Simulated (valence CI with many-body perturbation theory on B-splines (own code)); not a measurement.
**Rn20+: input, log and results**

Calculated by configuration interaction combined with many-body perturbation theory (CI+MBPT): six valence electrons over a frozen Dirac-Fock core [Kr] 4d10 4f14, radial functions for each j: 9 s, 9 p, 8 d, 6 f, 3 g, 1 h, with the one-electron correlation potential Σ1 (screened to all orders), the two-electron term Σ2, the three-electron term Σ3, Breit, model QED; selected single and double excitations, second order for the rest, scaled by the run's own slope (own B-spline code, finite nucleus).

Command, and the settings that its task file holds:

```sh
python run_cv.py task.json out
```

```
atom Rn  Z=86  mass_number=222  rms_radius_fm=5.6915
core [Kr] 4d10 4f14
valence 5s2 5p4
avg = 1
basis = M
breit = 1
cap = 60000
capref = 1200
cscale = 1
de = 0.0
dress = 0
eps = 2e-08
extrap = 1
h = 0.27
hh = 1
l2 = 3
lcore = 6
maxit = 60
n2 = 5
natural = 1
nlev = 35
nno = [5, 5, 5, 4, 2, 1]
nroot = 26
nsp = [4, 4, 3, 2, 1, 0]
pt2 = 1
qed = 1
rpa = 1
s1 = 1
s2 = 1
s3 = 1
screen = 1
tol = 2e-05
whole = 1
```

**Question.** Roughly how long does this run take on one core of Intel(R) Xeon(R) Processor @ 2.30GHz, and how much memory?

**Answer.** 8 min on 1 thread of Intel(R) Xeon(R) Processor @ 2.30GHz, on a shared host, peak memory 1.9 GiB.

Log. The first blocks belong to the next ion, which gives the ionisation energy. Fields: 2J, parity (1 odd), roots, reference size, generating configurations, candidates as configurations/state functions, variational space P, stored matrix elements, Davidson steps; e2 is the range of second-order energies in hartree. The first line gives the box (bohr), its intervals, the orbitals and the steps of their self-consistent field. Window is the range of levels sought, series limit the energy at which the first omitted orbital would enter, core excitation an estimate of the first excitation out of the core, left out the lowest levels not solved, and shifts from estimates the range by which levels moved from their first estimate, all in cm⁻¹.

```
rmax 9.0 intervals 61 orbitals 63 references ['5s2 5p4', '5s 5p5', '5s2 5p3 5d', '5p6', '5s 5p4 5d'] scf 6 t 1.8
2J=3 par=1 roots 2 ref 47 generators 6 cand 15123/124353 P 1551/5999 nnz 5.1e+06 it 5
2J=3 par=1 roots 2 ref 47 generators 20 cand 38240/338361 P 4114/18978 nnz 3.6e+07 it 5
   second order: generators 36 cand 56922/651193 e2 -0.00019 -0.00016
reference levels 575, estimated 19, window 690638 1/cm; series limit 2875823, core excitation 863297
2J=4 par=0 roots 2 ref 65 generators 8 cand 28341/572236 P 2208/12000 nnz 1.7e+07 it 5
2J=4 par=0 roots 2 ref 65 generators 16 cand 46522/1116891 P 4630/30945 nnz 7.9e+07 it 5
   second order: generators 38 cand 86352/2597929 e2 -0.00043 -0.00033
2J=0 par=0 roots 2 ref 24 generators 8 cand 23781/125777 P 3729/7562 nnz 4.4e+06 it 5
2J=0 par=0 roots 2 ref 24 generators 16 cand 46314/281185 P 5815/14257 nnz 9.8e+06 it 5
   second order: generators 37 cand 86037/678275 e2 -0.00020 -0.00019
2J=2 par=0 roots 1 ref 46 generators 5 cand 20409/308413 P 2117/11522 nnz 1.8e+07 it 5
2J=2 par=0 roots 1 ref 46 generators 11 cand 39439/676244 P 3144/19669 nnz 3.8e+07 it 5
   second order: generators 22 cand 62583/1202546 e2 -0.00035 -0.00035
2J=4 par=1 roots 3 ref 81 generators 10 cand 29343/579456 P 1848/11997 nnz 1.2e+07 it 8
2J=4 par=1 roots 3 ref 81 generators 27 cand 67384/1693656 P 6457/57753 nnz 2.4e+08 it 9
   second order: generators 55 cand 124395/3833042 e2 -0.00108 -0.00072
2J=2 par=1 roots 2 ref 66 generators 12 cand 33344/453304 P 2399/11999 nnz 1.1e+07 it 5
2J=2 par=1 roots 2 ref 66 generators 27 cand 66435/1054800 P 8436/58745 nnz 2.2e+08 it 6
   second order: generators 53 cand 110064/2281023 e2 -0.00056 -0.00036
2J=0 par=1 roots 2 ref 25 generators 10 cand 31634/195767 P 3890/11999 nnz 1.3e+07 it 5
2J=0 par=1 roots 2 ref 25 generators 20 cand 54283/360379 P 8155/27189 nnz 4.4e+07 it 5
   second order: generators 46 cand 113251/934901 e2 -0.00030 -0.00021
2J=6 par=1 roots 2 ref 72 generators 8 cand 26677/588983 P 1832/11919 nnz 1.3e+07 it 5
2J=6 par=1 roots 2 ref 72 generators 26 cand 71379/2010452 P 5618/53544 nnz 2.5e+08 it 6
   second order: generators 50 cand 121587/4259405 e2 -0.00104 -0.00068
2J=8 par=1 roots 1 ref 50 generators 4 cand 17215/286691 P 1542/11996 nnz 2.1e+07 it 5
2J=8 par=1 roots 1 ref 50 generators 14 cand 46694/1483358 P 3989/39516 nnz 2e+08 it 6
   second order: generators 30 cand 92740/3381422 e2 -0.00051 -0.00051
left out: unestimated 1001598, estimated 832141, shifts from estimates -83 to 73
operators 9.4
```

The Davidson iterations converged.

No measured spectrum was set against this ion. As an estimate, levels hold to about 250 cm⁻¹ or 0.2 % of their energy and the worst to 1 %, as in measured heavy ions of charge 2 to 7; those with d or f electrons hold less well. The list stops below the first excitations out of the core.

| Quantity | Value |
| --- | --- |
| Valence energy | -143.6087 hartree |
| Ionisation energy | 532.19 eV (NIST: 550 ± 30 eV (theoretical)) |
| Reference configurations for the orbitals | 5s2 5p4, 5s 5p5, 5s2 5p3 5d, 5p6, 5s 5p4 5d |
| Radial orbitals | 63 |
| Box radius | 8.974 bohr |
| Largest variational space | 58745 |
| Lowest levels | (5s^2 5p1/2^2 5p3/2^2) J=2 0, (5s^2 5p1/2^2 5p3/2^2) J=0 37103, (5s^2 5p1/2 5p3/2^3) J=1 320260, (5s^2 5p1/2 5p3/2^3) J=2 339300, (5s^2 5p1/2^2 5p3/2 5d3/2) J=2 665900, (5s^2 5p1/2^2 5p3/2 5d3/2) J=1 674320, (5s^2 5p3/2^4) J=0 675300, (5s^2 5p1/2^2 5p3/2 5d3/2) J=0 677710, (5s^2 5p1/2^2 5p3/2 5d3/2) J=3 680900 cm⁻¹ |

Levels are named by their leading jj configuration (3d3/2^4 stands for four electrons in 3d with j = 3/2), which in mixed levels can hold well under half, so a name can repeat and another be missing.
